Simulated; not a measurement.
Values are calculated unless marked as measured or tabulated.
Neutral oganesson, 118 electrons, occupied as [Rn] 5f14 6d10 7s2 7p4 6f2 (a chosen configuration; the ground configuration is not known).

Level of theory: Dirac Kohn-Sham, PW91, spin-unpolarised, spherical densities, finite nucleus; open shells fill j = l - 1/2 first; Fermi nuclear charge, rms radius 6.14 fm (estimated from 0.836 A^(1/3) + 0.57 fm) (a radial shooting solver on a logarithmic mesh with Libxc functionals).

Energy parts (hartree):
| part | energy |
|---|---|
| total | -54845.1509 |
| kinetic | 83823.0267 |
| electron-nucleus | -156934.3747 |
| Hartree | 19054.9094 |
| exchange-correlation | -788.7123 |

Orbitals (lengths in bohr, moments of r in powers of bohr):
| orbital | occ. | eigenvalue (hartree) | <r^4> | <r> |
|---|---|---|---|---|
| 1s1/2 | 2 | -8142.779 | 4.395e-08 | 0.008827 |
| 2s1/2 | 2 | -1700.952 | 5.036e-06 | 0.03612 |
| 2p1/2 | 2 | -1668.599 | 2.486e-06 | 0.02737 |
| 2p3/2 | 4 | -1125.534 | 9.221e-06 | 0.04195 |
| 3s1/2 | 2 | -462.1710 | 0.0001849 | 0.09677 |
| 3p1/2 | 2 | -444.0752 | 0.0001448 | 0.08866 |
| 3p3/2 | 4 | -311.5278 | 0.0003706 | 0.1147 |
| 3d3/2 | 4 | -280.9276 | 0.0002200 | 0.09740 |
| 3d5/2 | 6 | -259.9888 | 0.0002753 | 0.1042 |
| 4s1/2 | 2 | -136.2851 | 0.003453 | 0.2079 |
| 4p1/2 | 2 | -126.8908 | 0.003245 | 0.2024 |
| 4p3/2 | 4 | -88.44706 | 0.007203 | 0.2492 |
| 4d3/2 | 4 | -73.37103 | 0.006680 | 0.2400 |
| 4d5/2 | 6 | -67.57037 | 0.007999 | 0.2518 |
| 4f5/2 | 6 | -47.87765 | 0.006262 | 0.2306 |
| 4f7/2 | 8 | -46.14175 | 0.006805 | 0.2361 |
| 5s1/2 | 2 | -37.90732 | 0.04804 | 0.4077 |
| 5p1/2 | 2 | -33.50404 | 0.05087 | 0.4112 |
| 5p3/2 | 4 | -22.05890 | 0.1100 | 0.4998 |
| 5d3/2 | 4 | -15.52671 | 0.1378 | 0.5220 |
| 5d5/2 | 6 | -13.97825 | 0.1655 | 0.5467 |
| 5f5/2 | 6 | -6.13677 | 0.2848 | 0.6060 |
| 5f7/2 | 8 | -5.77672 | 0.3124 | 0.6201 |
| 6s1/2 | 2 | -8.38030 | 0.7214 | 0.8059 |
| 6p1/2 | 2 | -6.64661 | 0.8909 | 0.8449 |
| 6p3/2 | 4 | -3.90943 | 2.184 | 1.055 |
| 6d3/2 | 4 | -1.79736 | 4.853 | 1.259 |
| 6d5/2 | 6 | -1.54045 | 6.257 | 1.338 |
| 6f5/2 | 2 | -0.01927 | 22390 | 9.402 |
| 6f7/2 | 0 | -0.01844 | 25240 | 9.850 |
| 7s1/2 | 2 | -1.33615 | 17.99 | 1.783 |
| 7p1/2 | 2 | -0.86804 | 31.09 | 2.022 |
| 7p3/2 | 2 | -0.48233 | 96.88 | 2.675 |

The highest occupied level is 6f5/2 at -0.524 eV. The electron density at the nucleus is 6.103e+07 e/bohr^3. The density falls to 0.001 e/bohr^3 at r = 4.49 bohr.

Timing: the run behind this needed 0.31 s of wall time on one thread (processor not recorded).
